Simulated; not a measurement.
Results of a calculation; reference values are marked as such.
All-electron atom: Xe4+ in [Kr] 4d10 5s2 5p2.

Code: a radial shooting solver on a logarithmic mesh with Libxc functionals. Model: scalar-relativistic Kohn-Sham, MS2 meta-GGA, spin-polarised, spherical densities, finite nucleus; open shells are filled with parallel spins first (spin-orbit coupling, left out, can overturn this in heavy ions); meta-GGA in the generalised Kohn-Sham scheme; Fermi nuclear charge, rms radius 4.7859 fm.

Energy parts (hartree):
part                        energy
total                  -7442.96252
kinetic                 7827.25428
electron-nucleus      -17928.56897
Hartree                 2843.16626
exchange-correlation    -184.81408

Orbitals (lengths in bohr, moments of r in powers of bohr; <r^-3> diverges for s and p1/2; r(max) is where P^2 peaks):
orbital,occ.,eigenvalue (hartree),<r^4>,<r^-3>,r(max)
1s up,1,-1266.145,2.432e-06,-,0.01715
1s down,1,-1266.141,2.432e-06,-,0.01715
2s up,1,-198.7883,0.0004111,-,0.09683
2s down,1,-198.7875,0.0004111,-,0.09683
2p up,3,-178.3613,0.0002988,6165,0.07785
2p down,3,-178.3583,0.0002988,6165,0.07785
3s up,1,-42.23579,0.01731,-,0.2783
3s down,1,-42.23328,0.01730,-,0.2783
3p up,3,-35.59530,0.01824,1190,0.2726
3p down,3,-35.59166,0.01824,1190,0.2726
3d up,5,-25.81444,0.01585,163.7,0.2263
3d down,5,-25.81029,0.01584,163.7,0.2263
4s up,1,-9.10298,0.4873,-,0.6614
4s down,1,-9.09909,0.4875,-,0.6619
4p up,3,-6.99148,0.6609,235.5,0.6933
4p down,3,-6.98750,0.6574,235.0,0.6940
4d up,5,-3.91456,1.303,25.42,0.7462
4d down,5,-3.90344,1.264,25.53,0.7466
5s up,1,-2.31160,15.60,-,1.578
5s down,1,-2.21301,15.43,-,1.562
5p up,2,-1.79906,25.15,34.55,1.767
5p down,0,-1.70185,26.06,34.63,1.756
4f up,0,-0.97751,25.18,1.568,1.090
4f down,0,-0.93280,24.61,1.646,1.052
6s up,0,-0.92171,266.1,-,3.441

The highest occupied level is 5p up at -48.955 eV. Spin moment in Bohr magnetons: 2. The spin density at the nucleus is -1.523 e/bohr^3 (1s -0.337, 2s 0.155, 3s 0.495, 4s 1.876, 5s -3.712). For comparison, the ionisation energy in NIST's Atomic Spectra Database is 54.1 eV (semi-empirical). In exact Kohn-Sham theory the highest level is minus the ionisation energy, but local and semilocal functionals leave it too shallow, through self-interaction and a potential that decays too fast; potentials with the right tail come closer.

The run behind this took 0.21 s (wall time) on one thread (processor not recorded).
